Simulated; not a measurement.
```yaml
crystal:
  periodic: [false, false, false]
  atoms:
    - {symbol: B, position_ang: [-0.136864, 1.057865, -0.508429]}
    - {symbol: C, position_ang: [0.128713, -0.438495, -0.219877]}
    - {symbol: N, position_ang: [0.086460, -1.036325, 0.940331]}
    - {symbol: F, position_ang: [0.440065, -1.286699, -1.175421]}
    - {symbol: H, position_ang: [-1.033288, 1.073754, -1.331110]}
    - {symbol: H, position_ang: [-0.405447, 1.619434, 0.531603]}
    - {symbol: H, position_ang: [0.877293, 1.463538, -1.045587]}
    - {symbol: H, position_ang: [0.275361, -2.022117, 1.046418]}
    - {symbol: H, position_ang: [-0.143695, -0.477054, 1.744871]}
basis:
  gaussian: {orbitals: "6-31G*"}
hamiltonian: {xc: {name: B2GP-PLYP}}
accuracy: high
kpoints: {mp_grid: {grid: [2, 2, 2]}}
```

```sh
$ dft run in.yaml --threads 2 --pin off --events-out ev --progress --plain --max-ram 4352MiB
```

(1) How does the program answer? (An estimate is asked.)

Results:

(1) The program gave: The input was rejected before any iteration.
```
Error: invalid value for `basis.gaussian`: such a run doesn't read kpoints; remove what it names
```
